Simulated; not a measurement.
Molecule: C$_{5}$H$_{10}$N, net charge -1, singlet state. It need not be the lowest isomer of its formula. Whether it binds its extra electron was not tested at this geometry. 
Geometry from a B3LYP-D3(BJ)/def2-TZVP optimisation:
```xyz
16

C     -1.6143     0.3041     0.1546
C     -1.1642    -1.1627    -0.1000
C      0.2966    -1.0378    -0.5401
C      0.8768     0.1507     0.3068
C     -0.3150     1.1363     0.2446
N      2.0782     0.7660    -0.0941
H     -2.2168     0.3736     1.0658
H     -2.2528     0.6541    -0.6633
H     -1.2229    -1.7331     0.8327
H     -1.8094    -1.6743    -0.8225
H      0.3759    -0.7437    -1.5936
H      0.8749    -1.9573    -0.4022
H      0.8584    -0.2686     1.3631
H     -0.3066     1.8226     1.0943
H     -0.1602     1.7339    -0.6596
H      2.8325     0.0864     0.0485
```
Charge -1, spin multiplicity 1.

Basis-set convergence of Hartree-Fock and MP2 correlation energies (hartree) with the program. Correlated levels leave the core frozen unless marked. No spin-orbit coupling. No relativistic terms. This anion needs diffuse functions, which these sets lack.

| basis | functions | E(HF) | E(corr, MP2) |
|---|---|---|---|
| cc-pVDZ | 134 | -249.52416 | -0.89149 |
| cc-pVTZ | 320 | -249.60309 | -1.09525 |
| cc-pVQZ | 630 | (withheld) | (withheld) |

Some entries are withheld; supply them.


- cc-pVQZ, E(HF): -249.62471
- cc-pVQZ, E(corr, MP2): -1.16630
